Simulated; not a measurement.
## Relaxing a trial structure of C6H6BN

The starting geometry of this gas-phase singlet was optimised with GFN2-xTB; its bonds are those of `Bn1cccc1C#C`.

```xyz
14

C     0.3133    0.1602    2.2459
C     1.3626   -0.4549    1.6419
C     0.9821   -0.7101    0.2990
C    -0.2928   -0.2359    0.1439
C    -1.0887   -0.2637   -1.0111
C    -1.7463   -0.3144   -2.0158
B    -1.9766    0.9031    1.6171
N    -0.7261    0.3115    1.3505
H    -2.1771    1.3141    2.6932
H    -2.7700    0.9648    0.7624
H     0.2103    0.5116    3.2537
H     2.3052   -0.7047    2.0882
H     1.5766   -1.1853   -0.4567
H    -2.3166   -0.3462   -2.8953
```

**Question.** Predict what becomes of its bonds when it is optimised with r2SCAN-D4/def2-SVP.

**Answer.** It keeps its bonds, and is `Bn1cccc1C#C`.

The energy falls by 0.12 eV over 9 steps:

```tsv
step	E − E(last) (eV)
1	0.115
2	0.009
3	0.001
4	0.000
5	0.000
6	0.000
7	0.000
8	0.000
9	0.000
```

Final geometry (Å):

```yaml
atoms:
  - { symbol: C, position_ang: [0.3188, 0.1633, 2.2631] }
  - { symbol: C, position_ang: [1.3805, -0.4566, 1.6568] }
  - { symbol: C, position_ang: [1.0047, -0.7194, 0.3026] }
  - { symbol: C, position_ang: [-0.2832, -0.2490, 0.1217] }
  - { symbol: C, position_ang: [-1.0898, -0.2753, -1.0356] }
  - { symbol: C, position_ang: [-1.7666, -0.3108, -2.0489] }
  - { symbol: B, position_ang: [-1.9844, 0.9080, 1.6237] }
  - { symbol: N, position_ang: [-0.7217, 0.3065, 1.3460] }
  - { symbol: H, position_ang: [-2.1624, 1.3236, 2.7397] }
  - { symbol: H, position_ang: [-2.8029, 0.9735, 0.7489] }
  - { symbol: H, position_ang: [0.1908, 0.5282, 3.2806] }
  - { symbol: H, position_ang: [2.3329, -0.7016, 2.1251] }
  - { symbol: H, position_ang: [1.6052, -1.2014, -0.4672] }
  - { symbol: H, position_ang: [-2.3659, -0.3388, -2.9398] }
```

No frequencies were run, so the end isn't proven a minimum. Run with an electronic-structure code, 17 s on 2 threads of Intel(R) Xeon(R) 6975P-C (Granite Rapids) (shared host).
